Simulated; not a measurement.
Species: the silver ion Ag4+. Configuration: [Ar] 3d10 4s1 4p6 4d7 4f1 (not the ground configuration). All-electron calculation, Dirac Kohn-Sham, LDA (Slater exchange, Perdew-Wang correlation), spin-unpolarised, spherical densities, point nucleus; open shells fill j = l - 1/2 first. Program: a radial shooting solver on a logarithmic mesh with Libxc functionals.

Unscreened Slater integrals over Kohn-Sham orbitals (eV). Large and small components are both included. Empty in this configuration: 5s1/2.

F0(4f5/2,4f5/2): 10.011
F2(4f5/2,4f5/2): 4.7301
F4(4f5/2,4f5/2): 2.9690
F0(4f5/2,4d5/2): 12.882
F2(4f5/2,4d5/2): 4.8209
F4(4f5/2,4d5/2): 2.7796
G1(4f5/2,4d5/2): 5.1413
G3(4f5/2,4d5/2): 3.0404
G5(4f5/2,4d5/2): 2.1010
F0(4f5/2,4d3/2): 12.904
F2(4f5/2,4d3/2): 4.7975
G1(4f5/2,4d3/2): 5.0990
G3(4f5/2,4d3/2): 3.0144
F0(4f5/2,4p3/2): 13.279
F2(4f5/2,4p3/2): 4.3760
G2(4f5/2,4p3/2): 3.0269
G4(4f5/2,4p3/2): 2.0053
F0(4f5/2,5s1/2): 10.687
G3(4f5/2,5s1/2): 3.6852
F0(4d5/2,4d5/2): 21.094
F2(4d5/2,4d5/2): 10.702
F4(4d5/2,4d5/2): 7.0844
F0(4d5/2,4d3/2): 21.190
F2(4d5/2,4d3/2): 10.748
G2(4d5/2,4d3/2): 10.741
G4(4d5/2,4d3/2): 7.1107
F0(4d5/2,4p3/2): 22.859
F2(4d5/2,4p3/2): 11.555
G1(4d5/2,4p3/2): 14.661
G3(4d5/2,4p3/2): 9.0480
F0(4d5/2,5s1/2): 13.831
G2(4d5/2,5s1/2): 2.1523
F0(4d3/2,4d3/2): 21.287
F2(4d3/2,4d3/2): 10.796
F0(4d3/2,4p3/2): 22.983
F2(4d3/2,4p3/2): 11.641
G1(4d3/2,4p3/2): 14.788
G3(4d3/2,4p3/2): 9.1304
F0(4d3/2,5s1/2): 13.854
G2(4d3/2,5s1/2): 2.1027
F0(4p3/2,4p3/2): 25.170
F2(4p3/2,4p3/2): 13.222
F0(4p3/2,5s1/2): 14.233
G1(4p3/2,5s1/2): 1.1750
F0(5s1/2,5s1/2): 11.557

Time and hardware: the run behind this took 0.14 s on one thread of Intel Xeon Platinum 8375C. The host was shared with other jobs, which can slow a run.
